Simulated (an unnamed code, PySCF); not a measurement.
C2H5Cl2Sb, SMILES [Cl][Sb]([Cl])[CH2]C. Atoms are numbered in the order given.

```xyz
10

Sb     0.1508     0.1820     0.5633
Cl    -1.9298     0.5362    -0.5879
Cl     1.6531     1.3032    -0.9348
C      0.4699    -1.7693    -0.3818
C     -0.5857    -2.7970     0.0127
H      1.4900    -2.0785    -0.0990
H      0.4706    -1.5587    -1.4616
H     -1.5937    -2.4518    -0.2648
H     -0.5835    -3.0004     1.0968
H     -0.4092    -3.7581    -0.4980
```
Charge 0, spin multiplicity 1.

Geometry: B3LYP-D3(BJ)/def2-SVP. The structure was generated by enumeration; whether it is a known compound was not checked. The def2 effective core potentials stand for the cores of Sb; spin–orbit coupling is left out. One conformer was computed; it need not be the lowest.

Two levels are set side by side: PBE-D3(BJ)/def2-SVP (unnamed code) and B3LYP-D3(BJ)/def2-SVP (unnamed code). Each level has its own optimised geometry; the coordinates shown are those of the second. Frequencies come from the Hessian of PySCF at each geometry. Differences are taken from unrounded values.

```tsv
quantity	B3LYP-D3(BJ)
mean bond length (Å)	1.559
bond Sb1–Cl2 (Å)	2.404
bond Sb1–Cl3 (Å)	2.400
bond Sb1–C4 (Å)	2.191
bond C4–C5 (Å)	1.525
bond C4–H6 (Å)	1.103
bond C4–H7 (Å)	1.100
bond C5–H8 (Å)	1.101
bond C5–H9 (Å)	1.103
bond C5–H10 (Å)	1.103
highest harmonic wavenumber (cm⁻¹)	3128
mean harmonic wavenumber (cm⁻¹)	1225
zero-point energy (kcal/mol)	42.03
```

Problem. What does PBE-D3(BJ) give, and how far is it from B3LYP-D3(BJ)? (Estimate from the structure and the level; the computed values follow.)

Solution. 
```json
[
 {"quantity": "mean bond length (Å)", "PBE-D3(BJ)": "1.565", "PBE-D3(BJ) minus B3LYP-D3(BJ)": "0.006"},
 {"quantity": "bond Sb1–Cl2 (Å)", "PBE-D3(BJ)": "2.407", "PBE-D3(BJ) minus B3LYP-D3(BJ)": "0.003"},
 {"quantity": "bond Sb1–Cl3 (Å)", "PBE-D3(BJ)": "2.403", "PBE-D3(BJ) minus B3LYP-D3(BJ)": "0.003"},
 {"quantity": "bond Sb1–C4 (Å)", "PBE-D3(BJ)": "2.199", "PBE-D3(BJ) minus B3LYP-D3(BJ)": "0.008"},
 {"quantity": "bond C4–C5 (Å)", "PBE-D3(BJ)": "1.525", "PBE-D3(BJ) minus B3LYP-D3(BJ)": "0.000"},
 {"quantity": "bond C4–H6 (Å)", "PBE-D3(BJ)": "1.111", "PBE-D3(BJ) minus B3LYP-D3(BJ)": "0.008"},
 {"quantity": "bond C4–H7 (Å)", "PBE-D3(BJ)": "1.109", "PBE-D3(BJ) minus B3LYP-D3(BJ)": "0.008"},
 {"quantity": "bond C5–H8 (Å)", "PBE-D3(BJ)": "1.109", "PBE-D3(BJ) minus B3LYP-D3(BJ)": "0.008"},
 {"quantity": "bond C5–H9 (Å)", "PBE-D3(BJ)": "1.110", "PBE-D3(BJ) minus B3LYP-D3(BJ)": "0.007"},
 {"quantity": "bond C5–H10 (Å)", "PBE-D3(BJ)": "1.110", "PBE-D3(BJ) minus B3LYP-D3(BJ)": "0.008"},
 {"quantity": "highest harmonic wavenumber (cm⁻¹)", "PBE-D3(BJ)": "3068", "PBE-D3(BJ) minus B3LYP-D3(BJ)": "-59"},
 {"quantity": "mean harmonic wavenumber (cm⁻¹)", "PBE-D3(BJ)": "1193", "PBE-D3(BJ) minus B3LYP-D3(BJ)": "-32"},
 {"quantity": "zero-point energy (kcal/mol)", "PBE-D3(BJ)": "40.93", "PBE-D3(BJ) minus B3LYP-D3(BJ)": "-1.10"}
]
```

Exact exchange shortens and stiffens bonds; PBE has none. Differences between two approximate levels are no errors against the true value.
